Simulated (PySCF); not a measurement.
PySCF input file for HNP, SMILES [NH+]#P, charge +1, PBE/def2-TZVPD. Geometry optimised at ωB97X-D3(BJ)/def2-TZVPD. The isomer is the one that the SMILES or the coordinates give; other isomers of the formula were not compared.

```python
import numpy as np
from pyscf import gto, scf, dft, lo
from pyscf.data import radii
from pyscf.prop.polarizability import rks as pol

mol = gto.M(
    atom='''
    N     0.00000000    0.00000000    0.89997287
    P     0.00000000    0.00000000   -0.54760469
    H     0.00000000    0.00000000    1.91426023
    ''',
    basis='def2-TZVPD',
    charge=1,
    spin=0,
    symmetry=True,
    symmetry_subgroup='C2v',
    max_memory=1600,
    verbose=4,
)
mf = dft.RKS(mol, xc='pbe').density_fit(auxbasis='def2-universal-jkfit')
mf.grids.level = 3
mf.conv_tol = 1e-10
mf.max_cycle = 100
mf.kernel()
mf.analyze()

dm = mf.make_rdm1()
dma, dmb = (dm[0], dm[1]) if dm.ndim == 3 else (dm / 2, dm / 2)
S, Zs, sl = mol.intor('int1e_ovlp'), mol.atom_charges(), mol.aoslice_by_atom()[:, 2:]
def atom_sum(d, blocks=sl):
    return np.array([d[p0:p1].sum() for p0, p1 in blocks])
pop = {'Mulliken': (atom_sum(np.diag(dma @ S)), atom_sum(np.diag(dmb @ S)))}
for name, c in (('lowdin', lo.orth_ao(mol, 'lowdin', pre_orth_ao=None)), ('meta_lowdin', lo.orth_ao(mol, 'meta_lowdin'))):
    c = S @ c
    pop[name] = (atom_sum(np.diag(c.T @ dma @ c)), atom_sum(np.diag(c.T @ dmb @ c)))
orbo = mf.mo_coeff[:, mf.mo_occ > 0]
c = S @ lo.vec_lowdin(lo.iao.iao(mol, orbo), S)
ref = lo.iao.reference_mol(mol).aoslice_by_atom()[:, 2:]
pop['IAO'] = (atom_sum(np.diag(c.T @ dma @ c), ref), atom_sum(np.diag(c.T @ dmb @ c), ref))
for name, (a, b) in pop.items():
    print(name, 'charges', (Zs - a - b).round(4), 'spin', (a - b).round(4))
PS, RS = (dma + dmb) @ S, (dma - dmb) @ S
mayer = np.array([[(PS[a:b, c:d] * PS[c:d, a:b].T + RS[a:b, c:d] * RS[c:d, a:b].T).sum() for c, d in sl] for a, b in sl])
c = S @ lo.orth_ao(mol, 'lowdin', pre_orth_ao=None)
wa, wb = c.T @ dma @ c, c.T @ dmb @ c
wiberg = np.array([[2 * (wa[a:b, e:f]**2 + wb[a:b, e:f]**2).sum() for e, f in sl] for a, b in sl])
for i in range(mol.natm):
    for j in range(i):
        if max(mayer[i, j], wiberg[i, j]) > 0.1:
            print(f'bond order {mol.atom_symbol(j)}{j + 1}-{mol.atom_symbol(i)}{i + 1}: Mayer {mayer[i, j]:.3f}, Wiberg (Lowdin) {wiberg[i, j]:.3f}')
# multipoles about the centre of nuclear charge
Zn = np.array([gto.charge(mol.atom_pure_symbol(i)) for i in range(mol.natm)])
O = Zn @ mol.atom_coords() / Zn.sum()
R = mol.atom_coords() - O
with mol.with_common_orig(O):
    r, rr = mol.intor('int1e_r'), mol.intor('int1e_rr').reshape(3, 3, mol.nao, mol.nao)
dip = (Zs @ R - np.einsum('xij,ij->x', r, dma + dmb)) * 2.541746473
q2 = np.einsum('a,ax,ay->xy', Zs, R, R) - np.einsum('xyij,ij->xy', rr, dma + dmb)
quad = (1.5 * q2 - 0.5 * np.trace(q2) * np.eye(3)) * 1.3450342
print('dipole / D', dip.round(4), 'traceless quadrupole (Buckingham) / D A', quad.round(4))
# charges fitted to the electrostatic potential on shells of 1.4 to 2.0 van der Waals radii
rv = radii.VDW[Zn]
leb = dft.LebedevGrid.MakeAngularGrid(50)[:, :3]
pts = np.vstack([p for s in (1.4, 1.6, 1.8, 2.0) for i in range(mol.natm) for p in [mol.atom_coord(i) + s * rv[i] * leb]
                 for p in [p[(np.linalg.norm(p[:, None] - mol.atom_coords(), axis=2) >= s * rv - 1e-6).all(1)]]])
A = 1 / np.linalg.norm(pts[:, None] - mol.atom_coords(), axis=2)
V = A @ Zs - np.hstack([np.einsum('gij,ij->g', mol.intor('int1e_grids', grids=p), dma + dmb) for p in np.array_split(pts, 40)])
n = mol.natm
esp = np.linalg.solve(np.block([[A.T @ A, np.ones((n, 1))], [np.ones((1, n)), np.zeros((1, 1))]]), np.r_[A.T @ V, mol.charge])[:n]
print('ESP charges', esp.round(4))
p = pol.Polarizability(mf)
p.max_cycle_cphf = 60
try:
    alpha = p.polarizability()
except RuntimeError as err:
    print('polarisability failed:', err)
```

Program output:

```
PySCF version 2.14.0

[INPUT] verbose = 4
[INPUT] num. atoms = 3
[INPUT] num. electrons = 22
[INPUT] charge = 1
[INPUT] spin (= nelec alpha-beta = 2S) = 0
[INPUT] symmetry True subgroup C2v
[INPUT] Mole.unit = angstrom
[INPUT] Symbol           X                Y                Z      unit          X                Y                Z       unit  Magmom
[INPUT]  1 N      0.000000000000   0.000000000000   0.899972870000 AA    0.000000000000   0.000000000000   1.700702243839 Bohr   0.0
[INPUT]  2 P      0.000000000000   0.000000000000  -0.547604690000 AA    0.000000000000   0.000000000000  -1.034822888627 Bohr   0.0
[INPUT]  3 H      0.000000000000   0.000000000000   1.914260230000 AA    0.000000000000   0.000000000000   3.617427565847 Bohr   0.0

nuclear repulsion = 45.2601631549869
point group symmetry = Coov, use subgroup C2v
symmetry origin: [ 0.00000000e+00  0.00000000e+00 -2.46486016e-09]
symmetry axis x: [1. 0. 0.]
symmetry axis y: [0. 1. 0.]
symmetry axis z: [0. 0. 1.]
num. orbitals of irrep A1 = 41
num. orbitals of irrep A2 = 8
num. orbitals of irrep B1 = 20
num. orbitals of irrep B2 = 20
number of shells = 33
number of NR pGTOs = 132
number of NR cGTOs = 89
basis = def2-TZVPD
ecp = {}


******** <class 'pyscf.df.df_jk.DFSymAdaptedRKS'> ********
method = DFSymAdaptedRKS
initial guess = minao
damping factor = 0
level_shift factor = 0
DIIS = <class 'pyscf.scf.diis.CDIIS'>
diis_start_cycle = 1
diis_space = 8
diis_damp = 0
SCF conv_tol = 1e-10
SCF conv_tol_grad = None
SCF max_cycles = 100
direct_scf = False
XC library pyscf.dft.libxc version 7.1.2
    S. Lehtola, C. Steigemann, M. J. T. Oliveira, and M. A. L. Marques,  SoftwareX 7, 1–5 (2018)
XC functionals = pbe
    J. P. Perdew, K. Burke, and M. Ernzerhof,  Phys. Rev. Lett. 77, 3865 (1996)
    J. P. Perdew, K. Burke, and M. Ernzerhof,  Phys. Rev. Lett. 78, 1396 (1997)
    J. P. Perdew, K. Burke, and M. Ernzerhof,  Phys. Rev. Lett. 77, 3865 (1996)
    J. P. Perdew, K. Burke, and M. Ernzerhof,  Phys. Rev. Lett. 78, 1396 (1997)
radial grids:
    Treutler-Ahlrichs [JCP 102, 346 (1995); DOI:10.1063/1.469408] (M4) radial grids

becke partition: Becke, JCP 88, 2547 (1988); DOI:10.1063/1.454033
pruning grids: <function nwchem_prune>
grids dens level: 3
symmetrized grids: True
atomic radii adjust function: <function treutler_atomic_radii_adjust>
small_rho_cutoff = 0
Freeze 0 electrons in irreps []
    22 free electrons in irreps A1 A2 B1 B2
Set gradient conv threshold to 1e-05
Initial guess from minao.
tot grids = 42896
init E= -396.677428053499
HOMO (B2) = -0.375283015185699  LUMO (B2) = -0.134463934555662  gap/eV = 6.55302
cycle= 1 E= -396.134656356497  delta_E= 0.543  |g|= 0.507  |ddm|= 1.59
HOMO (B2) = -0.57148063062354  LUMO (B1) = -0.370235916744026  gap/eV = 5.47615
cycle= 2 E= -395.194172151015  delta_E= 0.94  |g|= 1.86  |ddm|= 1.29
HOMO (B2) = -0.622408265514255  LUMO (B2) = -0.399612676980314  gap/eV = 6.06258
cycle= 3 E= -396.182040020348  delta_E= -0.988  |g|= 0.213  |ddm|= 1.08
HOMO (B2) = -0.604531049069156  LUMO (B2) = -0.391041387042497  gap/eV = 5.80935
cycle= 4 E= -396.194004029902  delta_E= -0.012  |g|= 0.0221  |ddm|= 0.124
HOMO (B2) = -0.602237858510078  LUMO (B2) = -0.391779903135767  gap/eV = 5.72685
cycle= 5 E= -396.194077683388  delta_E= -7.37e-05  |g|= 0.00812  |ddm|= 0.0281
HOMO (B2) = -0.603503573126228  LUMO (B2) = -0.39221194543837  gap/eV = 5.74954
cycle= 6 E= -396.194097927775  delta_E= -2.02e-05  |g|= 0.00153  |ddm|= 0.00814
HOMO (B2) = -0.60343943472474  LUMO (B2) = -0.392119756734131  gap/eV = 5.75030
cycle= 7 E= -396.194098501451  delta_E= -5.74e-07  |g|= 0.000252  |ddm|= 0.00132
HOMO (B2) = -0.603483108899517  LUMO (B1) = -0.392162869666751  gap/eV = 5.75032
cycle= 8 E= -396.194098518273  delta_E= -1.68e-08  |g|= 3.75e-05  |ddm|= 0.000258
HOMO (B2) = -0.603473939965125  LUMO (B1) = -0.392153000348958  gap/eV = 5.75034
cycle= 9 E= -396.194098518714  delta_E= -4.41e-10  |g|= 3.79e-06  |ddm|= 4.8e-05
HOMO (B1) = -0.60347422306054  LUMO (B1) = -0.392153250571358  gap/eV = 5.75034
cycle= 10 E= -396.194098518716  delta_E= -1.82e-12  |g|= 1.43e-06  |ddm|= 1.89e-06
HOMO (B2) = -0.603474559669584  LUMO (B1) = -0.392153278519962  gap/eV = 5.75034
Extra cycle  E= -396.194098518708  delta_E= 7.96e-12  |g|= 6.16e-06  |ddm|= 3.78e-06
converged SCF energy = -396.194098518708
**** SCF Summaries ****
Total Energy =                        -396.194098518707733
Nuclear Repulsion Energy =              45.260163154986905
One-electron Energy =                 -629.484418301825031
Two-electron Energy =                  188.030156628130356
Two-electron Coulomb Energy =          218.019940388160052
DFT Exchange-Correlation Energy =      -29.989783760029695
HOMO-LUMO gap [eV] =                     5.750344955603304
Wave-function symmetry = A1
occupancy for each irrep:     A1   A2   B1   B2
                               7    0    2    2
**** MO energy ****
MO #1 (A1 #1), energy= -76.659791943147 occ= 2
MO #2 (A1 #2), energy= -14.3129673340338 occ= 2
MO #3 (A1 #3), energy= -6.65850767796996 occ= 2
MO #4 (B1 #1), energy= -4.87610333642367 occ= 2
MO #5 (B2 #1), energy= -4.87610333642367 occ= 2
MO #6 (A1 #4), energy= -4.87017435798542 occ= 2
MO #7 (A1 #5), energy= -1.1036803221054 occ= 2
MO #8 (A1 #6), energy= -0.849169463726597 occ= 2
MO #9 (A1 #7), energy= -0.654101390192189 occ= 2
MO #10 (B1 #2), energy= -0.603474559669587 occ= 2
MO #11 (B2 #2), energy= -0.603474559669584 occ= 2
MO #12 (B1 #3), energy= -0.392153278519962 occ= 0
MO #13 (B2 #3), energy= -0.392153278519959 occ= 0
MO #14 (A1 #8), energy= -0.237031182897692 occ= 0
MO #15 (A1 #9), energy= -0.162381009633224 occ= 0
MO #16 (A1 #10), energy= -0.148372343493902 occ= 0
MO #17 (A1 #11), energy= -0.115909514378139 occ= 0
MO #18 (A2 #1), energy= -0.115909457760096 occ= 0
MO #19 (A1 #12), energy= -0.0714459773687821 occ= 0
MO #20 (B1 #4), energy= -0.0680867743356144 occ= 0
MO #21 (B2 #4), energy= -0.0680867743356099 occ= 0
MO #22 (B1 #5), energy= -0.0400316944090644 occ= 0
MO #23 (B2 #5), energy= -0.0400316944090635 occ= 0
MO #24 (B1 #6), energy= 0.0303386294707186 occ= 0
MO #25 (B2 #6), energy= 0.0303386294707133 occ= 0
MO #26 (A1 #13), energy= 0.0357376827109519 occ= 0
MO #27 (A1 #14), energy= 0.0876898433742657 occ= 0
MO #28 (A1 #15), energy= 0.117892296616749 occ= 0
MO #29 (A2 #2), energy= 0.117892374811338 occ= 0
MO #30 (A1 #16), energy= 0.145500927736428 occ= 0
MO #31 (A2 #3), energy= 0.145500940007989 occ= 0
MO #32 (A1 #17), energy= 0.148724347274578 occ= 0
MO #33 (B1 #7), energy= 0.160897012682358 occ= 0
MO #34 (B2 #7), energy= 0.160897012682352 occ= 0
MO #35 (A1 #18), energy= 0.180144259851406 occ= 0
MO #36 (A1 #19), energy= 0.281467861732906 occ= 0
MO #37 (B1 #8), energy= 0.328671251596749 occ= 0
MO #38 (B2 #8), energy= 0.328671251596757 occ= 0
MO #39 (B1 #9), energy= 0.436158834558822 occ= 0
MO #40 (B2 #9), energy= 0.436158834558833 occ= 0
MO #41 (A1 #20), energy= 0.470249943770252 occ= 0
MO #42 (A1 #21), energy= 0.57565955416214 occ= 0
MO #43 (A1 #22), energy= 0.644924389999307 occ= 0
MO #44 (A1 #23), energy= 0.721414234046541 occ= 0
MO #45 (B1 #10), energy= 0.854411145705766 occ= 0
MO #46 (B2 #10), energy= 0.854411145705767 occ= 0
MO #47 (A1 #24), energy= 0.881868084359638 occ= 0
MO #48 (A2 #4), energy= 0.881868211514737 occ= 0
MO #49 (B1 #11), energy= 0.98419005912807 occ= 0
MO #50 (B2 #11), energy= 0.984190059128068 occ= 0
MO #51 (A1 #25), energy= 0.988937546423991 occ= 0
MO #52 (A1 #26), energy= 0.997239581830694 occ= 0
MO #53 (A2 #5), energy= 0.997240667772585 occ= 0
MO #54 (B1 #12), energy= 1.06621771887696 occ= 0
MO #55 (B2 #12), energy= 1.06621771887697 occ= 0
MO #56 (A1 #27), energy= 1.1880775296885 occ= 0
MO #57 (A2 #6), energy= 1.18807755652172 occ= 0
MO #58 (B1 #13), energy= 1.33672263695297 occ= 0
MO #59 (B2 #13), energy= 1.33672263695298 occ= 0
MO #60 (B1 #14), energy= 1.41351516462091 occ= 0
MO #61 (B2 #14), energy= 1.41351516462093 occ= 0
MO #62 (A1 #28), energy= 1.4212745032545 occ= 0
MO #63 (A1 #29), energy= 1.57451250415616 occ= 0
MO #64 (A1 #30), energy= 1.73938036492961 occ= 0
MO #65 (B1 #15), energy= 1.94700987221542 occ= 0
MO #66 (B2 #15), energy= 1.94700987221544 occ= 0
MO #67 (A1 #31), energy= 2.02502186138316 occ= 0
MO #68 (B1 #16), energy= 2.18829098502442 occ= 0
MO #69 (B2 #16), energy= 2.18829098502441 occ= 0
MO #70 (A1 #32), energy= 2.47427873403193 occ= 0
MO #71 (A1 #33), energy= 2.71766134272827 occ= 0
MO #72 (B1 #17), energy= 3.4918268778392 occ= 0
MO #73 (B2 #17), energy= 3.49182687783921 occ= 0
MO #74 (A1 #34), energy= 3.57884938033909 occ= 0
MO #75 (A1 #35), energy= 3.61732665629819 occ= 0
MO #76 (A2 #7), energy= 3.61732682580331 occ= 0
MO #77 (B1 #18), energy= 4.09630396722143 occ= 0
MO #78 (B2 #18), energy= 4.09630396722143 occ= 0
MO #79 (A2 #8), energy= 4.24643258658693 occ= 0
MO #80 (A1 #36), energy= 4.24643424451799 occ= 0
MO #81 (B1 #19), energy= 4.45820365371177 occ= 0
MO #82 (B2 #19), energy= 4.45820365371176 occ= 0
MO #83 (A1 #37), energy= 4.63722036036578 occ= 0
MO #84 (A1 #38), energy= 5.52815934823302 occ= 0
MO #85 (B1 #20), energy= 6.84577417920716 occ= 0
MO #86 (B2 #20), energy= 6.84577417920715 occ= 0
MO #87 (A1 #39), energy= 7.50896910576873 occ= 0
MO #88 (A1 #40), energy= 14.8985102806051 occ= 0
MO #89 (A1 #41), energy= 31.4272370753383 occ= 0
 ** Mulliken pop on meta-lowdin orthogonal AOs  **
 ** Mulliken pop  **
pop of  0 N 1s            1.99989
pop of  0 N 2s            1.34344
pop of  0 N 3s            0.00387
pop of  0 N 4s            0.00197
pop of  0 N 5s            0.00014
pop of  0 N 6s            0.00035
pop of  0 N 2px           1.30735
pop of  0 N 2py           1.30735
pop of  0 N 2pz           1.33843
pop of  0 N 3px           0.00015
pop of  0 N 3py           0.00015
pop of  0 N 3pz           0.00281
pop of  0 N 4px           0.00052
pop of  0 N 4py           0.00052
pop of  0 N 4pz           0.00323
pop of  0 N 3dxy          0.00000
pop of  0 N 3dyz          0.00278
pop of  0 N 3dz^2         0.00797
pop of  0 N 3dxz          0.00278
pop of  0 N 3dx2-y2       0.00000
pop of  0 N 4dxy          0.00000
pop of  0 N 4dyz          0.00003
pop of  0 N 4dz^2         0.00077
pop of  0 N 4dxz          0.00003
pop of  0 N 4dx2-y2       0.00000
pop of  0 N 5dxy          0.00000
pop of  0 N 5dyz          0.00146
pop of  0 N 5dz^2         0.00085
pop of  0 N 5dxz          0.00146
pop of  0 N 5dx2-y2       0.00000
pop of  0 N 4f-3          0.00000
pop of  0 N 4f-2          0.00000
pop of  0 N 4f-1          0.00128
pop of  0 N 4f+0          0.00320
pop of  0 N 4f+1          0.00128
pop of  0 N 4f+2          0.00000
pop of  0 N 4f+3          0.00000
pop of  1 P 1s            1.99996
pop of  1 P 2s            1.99615
pop of  1 P 3s            1.76067
pop of  1 P 4s            0.00934
pop of  1 P 5s            0.00198
pop of  1 P 6s            0.00050
pop of  1 P 2px           1.99971
pop of  1 P 2py           1.99971
pop of  1 P 2pz           1.99979
pop of  1 P 3px           0.66179
pop of  1 P 3py           0.66179
pop of  1 P 3pz           0.84236
pop of  1 P 4px           0.00894
pop of  1 P 4py           0.00894
pop of  1 P 4pz           0.01272
pop of  1 P 5px           0.00062
pop of  1 P 5py           0.00062
pop of  1 P 5pz           0.00416
pop of  1 P 6px           0.00003
pop of  1 P 6py           0.00003
pop of  1 P 6pz           0.00091
pop of  1 P 3dxy          0.00000
pop of  1 P 3dyz          0.01402
pop of  1 P 3dz^2         0.00811
pop of  1 P 3dxz          0.01402
pop of  1 P 3dx2-y2       0.00000
pop of  1 P 4dxy          0.00000
pop of  1 P 4dyz          0.00074
pop of  1 P 4dz^2         0.00081
pop of  1 P 4dxz          0.00074
pop of  1 P 4dx2-y2       0.00000
pop of  1 P 5dxy          0.00000
pop of  1 P 5dyz          0.00020
pop of  1 P 5dz^2         0.00178
pop of  1 P 5dxz          0.00020
pop of  1 P 5dx2-y2       0.00000
pop of  1 P 4f-3          0.00000
pop of  1 P 4f-2          0.00000
pop of  1 P 4f-1          0.00009
pop of  1 P 4f+0          0.00032
pop of  1 P 4f+1          0.00009
pop of  1 P 4f+2          0.00000
pop of  1 P 4f+3          0.00000
pop of  2 H 1s            0.63629
pop of  2 H 2s            0.00813
pop of  2 H 3s            0.00636
pop of  2 H 2px           0.00006
pop of  2 H 2py           0.00006
pop of  2 H 2pz           0.00101
pop of  2 H 3px           0.00024
pop of  2 H 3py           0.00024
pop of  2 H 3pz           0.00169
 [note: PySCF takes these on meta-Lowdin orbitals]
 ** Mulliken atomic charges  **
charge of    0N =     -0.33406
charge of    1P =      0.98814
charge of    2H =      0.34592

WARN: System has nonzero charge 1; the dipole moment is origin-dependent.
Location of origin: [0. 0. 0.]

Dipole moment(X, Y, Z, Debye):  0.00000,  0.00000,  0.21587
Mulliken charges [0.034  0.6573 0.3086] spin [0. 0. 0.]
lowdin charges [-0.2256  1.1543  0.0714] spin [0. 0. 0.]
meta_lowdin charges [-0.3341  0.9881  0.3459] spin [0. 0. 0.]
IAO charges [-0.4674  1.0879  0.3795] spin [0. 0. 0.]
bond order N1-P2: Mayer 2.903, Wiberg (Lowdin) 3.393
bond order N1-H3: Mayer 0.880, Wiberg (Lowdin) 1.103
bond order P2-H3: Mayer 0.020, Wiberg (Lowdin) 0.257
dipole / D [0.     0.     0.2159] traceless quadrupole (Buckingham) / D A [[-4.0507  0.      0.    ]
 [ 0.     -4.0507  0.    ]
 [ 0.      0.      8.1015]]
ESP charges [-0.4362  0.9403  0.4959]
Isotropic polarizability 21.6487313506
Polarizability anisotropy 11.4304508552
```

Self-consistency was reached.
